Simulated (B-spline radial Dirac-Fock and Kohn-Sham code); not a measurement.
Scattering functions of Db⁷⁰⁺

System: dubnium as Db⁷⁰⁺, configuration [Ar] 3d10 4s2 4p5 (predicted ground configuration).

Input of the calculation (task.json; shells as n, l, electrons):

```json
{"items": [{
  "Z": 105,
  "q": 70,
  "cfg": [[1, 0, 2], [2, 0, 2], [2, 1, 6], [3, 0, 2], [3, 1, 6], [3, 2, 10], [4, 0, 2], [4, 1, 5]],
  "A": 268,
  "rrms": 5.9599,
  "do": ["scatter"],
  "s": [0.0, 0.05, 0.1, 0.15, 0.2, 0.25, 0.3, 0.35, 0.4, 0.45, 0.5, 0.6, 0.7, 0.8, 0.9, 1.0, 1.1, 1.2, 1.4, 1.6, 1.8, 2.0, 2.5, 3.0, 3.5, 4.0, 5.0, 6.0],
  "pz": [0, 0.1, 0.2, 0.3, 0.4, 0.5, 0.6, 0.8, 1.0, 1.2, 1.4, 1.6, 1.8, 2.0, 2.5, 3.0, 4.0, 5.0, 7.0, 10.0, 15.0, 20.0, 30.0, 40.0, 60.0, 100.0],
  "hv_scatter": [1000, 2000, 8047.8, 10000, 20000, 200000, 500000, 1000000]
}]}
```

Command: `python xray_run.py task.json out`

These are calculated numbers from a radial atomic solver; the model is configuration-average Dirac-Fock orbitals. f₀ is the Fourier transform of the spherical electron density, S the Waller-Hartree incoherent function, and s = sin θ/λ. The electron scattering factor follows from the Mott-Bethe formula f_e = 0.023934 Å⁻¹·(Z − f₀)/s².

| s (Å⁻¹) | f₀ | S | f_e (Å) |
| --- | --- | --- | --- |
| 0 | 35.000 | 0.000 | – |
| 0.05 | 34.985 | 0.015 | 670.292 |
| 0.1 | 34.942 | 0.059 | 167.677 |
| 0.15 | 34.869 | 0.133 | 74.600 |
| 0.2 | 34.768 | 0.236 | 42.023 |
| 0.25 | 34.639 | 0.366 | 26.944 |
| 0.3 | 34.482 | 0.523 | 18.753 |
| 0.35 | 34.299 | 0.705 | 13.814 |
| 0.4 | 34.089 | 0.911 | 10.607 |
| 0.45 | 33.854 | 1.140 | 8.409 |
| 0.5 | 33.596 | 1.389 | 6.836 |
| 0.6 | 33.011 | 1.941 | 4.786 |
| 0.7 | 32.344 | 2.553 | 3.549 |
| 0.8 | 31.606 | 3.211 | 2.745 |
| 0.9 | 30.808 | 3.900 | 2.192 |
| 1 | 29.963 | 4.609 | 1.796 |
| 1.1 | 29.081 | 5.327 | 1.502 |
| 1.2 | 28.173 | 6.046 | 1.277 |
| 1.4 | 26.326 | 7.462 | 0.961 |
| 1.6 | 24.496 | 8.826 | 0.753 |
| 1.8 | 22.740 | 10.123 | 0.608 |
| 2 | 21.097 | 11.345 | 0.502 |
| 2.5 | 17.578 | 14.050 | 0.335 |
| 3 | 14.833 | 16.274 | 0.240 |
| 3.5 | 12.640 | 18.143 | 0.180 |
| 4 | 10.819 | 19.794 | 0.141 |
| 5 | 8.048 | 22.659 | 0.093 |
| 6 | 6.334 | 25.008 | 0.066 |

f₀ starts at the number of electrons, 35, and has fallen to half at s ≈ 2.51 Å⁻¹. The sum of ⟨r²⟩ over the electrons is 0.7915 bohr². For an ion f_e diverges as s goes to zero, because of the net charge.
